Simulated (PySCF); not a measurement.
Constitutional and geometric isomers with formula CH6N2Si. Isolated molecules, 0 K electronic values unless said otherwise. One relaxed conformer stands for each flexible species; it need not be the lowest. Strings in code marks are SMILES.

The S1 excitation (TDA) from two functionals at the same geometries (PBE0-D4/def2-TZVP), both in PySCF: PBE-D3(BJ)/def2-TZVP and PBE0-D4/def2-TZVP. Excitations are Tamm–Dancoff values on a coarser integration grid. The basis has no diffuse functions, so Rydberg states are missing or too high.

```csv
species,PBE0-D4/def2-TZVP (eV)
`N/C=[SiH]\N`,4.24
`C=N[SiH2]N`,4.11
`C1N[SiH2]N1`,5.09
```

Q: What does PBE-D3(BJ)/def2-TZVP give for each?

A: 
- `N/C=[SiH]\N`: 3.91
- `C=N[SiH2]N`: 3.88
- `C1N[SiH2]N1`: 4.39
Over these rows, drawn at random from the members with no instability flagged (it was tested for open shells, ions and some series alone), PBE minus PBE0-D4: mean -0.42 eV, from -0.70 eV to -0.23 eV.
